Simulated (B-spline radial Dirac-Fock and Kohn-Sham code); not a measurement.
## Characteristic X-ray lines: Fr²⁺

System: the Fr²⁺ ion, [Xe] 4f14 5d10 6s2 6p5.

The run's input, task.json:

```json
{"items": [{
  "Z": 87,
  "q": 2,
  "cfg": [[1, 0, 2], [2, 0, 2], [2, 1, 6], [3, 0, 2], [3, 1, 6], [3, 2, 10], [4, 0, 2], [4, 1, 6], [4, 2, 10], [4, 3, 14], [5, 0, 2], [5, 1, 6], [5, 2, 10], [6, 0, 2], [6, 1, 5]],
  "A": 223,
  "rrms": 5.6951,
  "do": ["binding"]
}]}
```

Command: `python xray_run.py task.json out`

Method: Dirac-Fock energy differences between relaxed states, corrected for Breit and QED terms. Computed with a B-spline atomic structure program. A line energy is the difference of two single-hole energies; the list is a selection of electric-dipole transitions between resolved j subshells. Correlation and solid-state effects are left out.

| line | energy (eV) | wavelength (Å) |
| --- | --- | --- |
| K-N3 | 100283.1 | 0.12363 |
| K-N2 | 100115.2 | 0.12384 |
| K-M3 | 97460.8 | 0.12721 |
| K-M2 | 96802.2 | 0.12808 |
| K-L3 | 86099.1 | 0.14400 |
| K-L2 | 83223.8 | 0.14898 |
| L2-O4 | 17839.8 | 0.69499 |
| L1-N3 | 17799.1 | 0.69658 |
| L1-N2 | 17631.1 | 0.70321 |
| L2-N4 | 17297.4 | 0.71678 |
| L2-N1 | 16744.0 | 0.74047 |
| L1-M3 | 14976.8 | 0.82784 |
| L3-O5 | 14969.5 | 0.82824 |
| L3-O1 | 14788.6 | 0.83838 |
| L2-M4 | 14768.7 | 0.83951 |
| L3-N5 | 14453.3 | 0.85782 |
| L3-N4 | 14422.1 | 0.85968 |
| L1-M2 | 14318.1 | 0.86592 |
| L3-N1 | 13868.7 | 0.89399 |
| L2-M1 | 13246.0 | 0.93601 |
